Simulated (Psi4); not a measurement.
CHBClF3, singlet, at a GFN2-xTB geometry.

The Psi4 input:
```
memory 2 GB

molecule {
0 1
B     0.84530595    0.21810628    0.57146766
C    -0.03217182   -0.50111286   -0.60584209
F    -1.32937178   -0.14524536   -0.66432988
F    -0.02789515   -1.84737890   -0.48205832
F     0.47253304   -0.24537627   -1.83370394
Cl    0.11491189    1.30188810    1.58557336
H     1.97560398   -0.07394710    0.64379633
}

set {
  basis cc-pvdz
  freeze_core true
}

energy('ccsd')
print_variables()
```

Q: Predict the coupled-cluster correlation energy (without the perturbative part) from Psi4 with CCSD/cc-pVDZ.

A: -0.9268 Eh

Q: Give the number of basis functions at the level CCSD/cc-pVDZ.

A: 93
